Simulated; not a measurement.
Computed with frozen-core CCSD(T)/cc-pVTZ // B3LYP-D3(BJ)/def2-TZVP.

Input:
```yaml
crystal:
  periodic: [false, false, false]
  atoms:
    - { symbol: C, position_ang: [-1.070814, -0.259686, 0.962413] }
    - { symbol: C, position_ang: [-0.038977, -0.2281, 0.344732] }
    - { symbol: Se, position_ang: [1.552454, -0.324729, -0.563235] }
    - { symbol: H, position_ang: [-1.984193, -0.274608, 1.50511] }
    - { symbol: H, position_ang: [1.541534, 1.087125, -0.99045] }
basis:
  gaussian: { orbitals: cc-pVTZ }
correlation:
  method: ccsd_t
```

Output:

```
WARN dft: RAYON_NUM_THREADS=2 ignored (pool sized by the plan → 2); use --threads N
Functional definition: HF
782 factors; integrals over basis functions are off by at most 8.8e-4 eV
mean field evaluation 1: about -67393.0248 eV, gradient 2.7e1 eV
mean field evaluation 2: about -67393.1797 eV, gradient 2.7e1 eV
mean field evaluation 4: about -67395.2987 eV, gradient 3.4e0 eV
mean field evaluation 8: about -67395.3443 eV, gradient 2.8e-1 eV
mean field evaluation 16: about -67394.7238 eV, gradient 1.3e1 eV
mean field -67395.34479685 eV, -2476.7332390789 hartree, gradient 2.0e-6 eV, S^2 0.000000; 0 other end points of the search recorded, 0 dependent functions left out
11 core orbitals not correlated
reference -67395.34479685 eV, -2476.7332390789 hartree; 13, 13 occupied and 107, 107 virtual orbitals, 782 factors
second order -14.30702272 eV of doubles, -0.00000000 eV of singles
cycle   1  -14.23850929 eV  change    6.9e-2 eV  update   9.4e-2
cycle   2  -14.68854362 eV  change   -4.5e-1 eV  update   2.9e-2
cycle   3  -14.76944649 eV  change   -8.1e-2 eV  update   1.3e-2
cycle   4  -14.76893430 eV  change    5.1e-4 eV  update   3.9e-3
cycle   5  -14.77185845 eV  change   -2.9e-3 eV  update   1.5e-3
cycle   6  -14.77225950 eV  change   -4.0e-4 eV  update   4.0e-4
cycle   7  -14.77227748 eV  change   -1.8e-5 eV  update   1.2e-4
cycle   8  -14.77230725 eV  change   -3.0e-5 eV  update   4.7e-5
cycle   9  -14.77231010 eV  change   -2.9e-6 eV  update   1.8e-5
perturbative correction -0.74897545 eV, -0.0275243403 hartree
Total energy: -67410.86608241 eV, -2477.3036358025 hartree
```

Cost: about 11 core-seconds (a rough figure).
